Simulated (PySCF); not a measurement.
# Telling isomers of C7H10 apart by NMR

PySCF 2.14.0 with density-fitted response routines calculation with B3LYP/pcJ-1 coupling constants (spin–dipole term left out of most H,H and C,H couplings), shielding tensors at PBE0/pcSseg-1 (GIAO) and geometry: PBE0-D3(BJ)/def2-SVP; single conformer, non-relativistic Hamiltonian, one averaged value for each set of equivalent atoms, in vacuum.

Scale: TMS for $^{1}$H and $^{13}$C (reference shieldings calculated alike). Multiplet labels drop J under 1 Hz and among equivalent protons, and merge close values. Unscaled 3J(H,H) run several per cent high. Shifts are as computed. Against solution values, carbons near 30 ppm lie about +2 ppm off and those near 130 ppm about +5 ppm. Of 1309 compounds with measured shifts, 239 miss one by over three times the rms of a fit or turn the order of signals round; such compounds aren't used in these exercises. Across acyclic CH2–CH2 and CH–CH2 bonds, 3J(H,H) assumes equally populated rotamers.

(1) Tabulate the signals of `C=C1C=C1CCC`, `C=C/C=C\CC=C` and their relative energies.

(2) What is the quickest way to tell C=C1C=C1CCC from C=C/C=C\CC=C?

Answers

(1) 
```tsv
SMILES	carbon types	δC	δH	E rel. (kcal/mol)
C=C1C=C1CCC	2×C 1×CH 3×CH2 1×CH3	153.9, 131.3, 127.7, 61.8, 30.5, 22.3, 15.7	7.63 (qd, 1H), 3.79 (d, 1H), 3.74 (d, 1H), 2.32 (td, 2H), 1.63 (sext, 2H), 1.11 (t, 3H)	24.3
C=C/C=C\CC=C	4×CH 3×CH2	146.0, 139.2, 139.1, 137.5, 125.4, 123.6, 37.6	6.88 (m, 1H), 6.11 (m, 1H), 5.78 (ddt, 1H), 5.46 (ddd, 1H), 5.42 (m, 1H), 5.42 (m, 1H), 5.39 (dq, 1H), 5.29 (ddt, 1H), 2.94 (m, 2H)	0.0
```

Energies are electronic energies at PBE0/pcSseg-1 on these geometries, without zero-point or thermal terms, each for the one conformer computed, which needn't be the lowest.

(2) Both give the same number of carbon signals, but DEPT or the intensities differ. The first has a fully substituted alkene carbon (C) at 153.9 ppm, the second a terminal =CH2 carbon at 125.4 ppm. Their most deshielded carbons lie at 153.9 and 146.0 ppm. In the proton spectra the most deshielded non-exchanging signals are 7.63 (qd, J = 2.9, 1.6 Hz, 1H) and 6.88 (m, 1H).

Wall times with 17 atoms in the input: PBE0/pcSseg-1 NMR shielding (2 runs), 19 to 26 s each; B3LYP/pcJ-1 indirect spin-spin coupling (2 runs), 57 to 83 s each. They ran on one thread (processor not recorded). This isn't a like-for-like benchmark.
